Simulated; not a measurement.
The structure below was handed to an optimiser as a first guess. CH2Cl3Si (intended: SMILES [CH2][Si](Cl)(Cl)Cl), flat 2D drawing taken as the geometry.

```xyz
7

C     -1.2613     0.0003     0.0000
Si     0.7196     0.0003     0.0000
Cl     2.7006     0.0003     0.0000
Cl     0.7196    -1.9807     0.0000
Cl     0.7196     1.9812     0.0000
H     -1.7984     0.9306     0.0000
H     -1.7996    -0.9320     0.0000
```
Charge 0, spin multiplicity 2.

The numbers are results of PBE0/def2-TZVP, unrestricted as run, not measurements.

After 5 energy evaluations the energy has fallen by 14.5 kcal/mol and the intended bonds are there. The end point (C2v): first-order saddle, 148i cm⁻¹. The lowest imaginary mode moves mainly H7, H6, C1. The symmetry of the start probably held the run here.
Followed downhill from there, the structure relaxes by a further 56.1 kcal/mol and now the bonds are those of the previous point (now against before: Cl–Si 2.04 against 2.08/2.12 Å; sorted bond angles differing by up to 70°, as silicon goes from square-planar to tetrahedral). The end point (Cs): minimum.

Final geometry:
```xyz
7

C     -1.0940    -0.0001    -0.5186
Si     0.5849     0.0000     0.1772
Cl     1.9948     0.0002    -1.2979
Cl     0.8716    -1.6608     1.3204
Cl     0.8713     1.6609     1.3204
H     -1.6143     0.9220    -0.7536
H     -1.6142    -0.9222    -0.7536
```

At the end point <S²> = 0.75. Bonds are judged by distance (1.2 times the sum of covalent radii, 1.32 for bridging hydrogen, 1.5 where pieces are held stiffly; atoms across a flat four-ring of two O, N, S or halogen bridges, and doubly bridged s-block atoms, are not joined).
